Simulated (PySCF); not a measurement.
C2H8N (SMILES C[NH2+]C), charge +1, singlet, at a GFN2-xTB geometry.

Input for PySCF:
```python
from pyscf import gto, scf

mol = gto.M(
    atom='''
C    -0.023338   -0.271784    1.230585
N     0.034590    0.545347    0.000809
C    -0.010957   -0.268915   -1.231388
H     0.819179   -0.960237    1.258291
H     0.012591    0.363547    2.113141
H    -0.946327   -0.848242    1.249543
H     0.899931    1.100480    0.005808
H     0.831804   -0.957312   -1.252223
H     0.033839    0.368471   -2.112054
H    -0.933702   -0.845316   -1.260971
H    -0.753675    1.205377   -0.002386
''',
    basis='sto-3g',
    charge=1,
    spin=0,
    verbose=4,
)

mf = scf.RHF(mol)
mf.kernel()
```

Q: Estimate the Mulliken (on the basis functions themselves) charges in atom order that HF/STO-3G (PySCF) returns for this input.

A: C1 -0.08, N2 -0.29, C3 -0.08, H4 0.14, H5 0.14, H6 0.14, H7 0.32, H8 0.14, H9 0.14, H10 0.14, H11 0.32

Q: What HOMO energy does HF/STO-3G give?

A: -20.23 eV

Q: Estimate the number of basis functions that HF/STO-3G returns for this input.

A: 23

Q: What is the computed total energy (HF/STO-3G)?

A: -133.045298 Ha

Q: Estimate the nuclear repulsion energy that HF/STO-3G returns for this input.

A: 91.8044 Eh

Q: What HOMO-LUMO gap does HF/STO-3G give?

A: 27.76 eV
